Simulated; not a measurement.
Neutral iron, configuration [Ar] 3d6 4s2 (the NIST ground configuration). Method: non-relativistic Kohn-Sham, BP86, spin-unpolarised, spherical densities, point nucleus; computed with a radial shooting solver on a logarithmic mesh with Libxc functionals.

X-ray form factor f0, the Fourier transform of the density (f0(0) = 26):

sin(theta)/lambda (1/angstrom),f0 (electrons)
0.05,25.327
0.1,23.703
0.15,21.798
0.2,19.957
0.25,18.244
0.3,16.645
0.4,13.796
0.5,11.487
0.6,9.749
0.8,7.629
1,6.513
1.25,5.552
1.5,4.676
2,3.150

Run time: the run behind this took 0.13 s of wall time on one thread (processor not recorded).
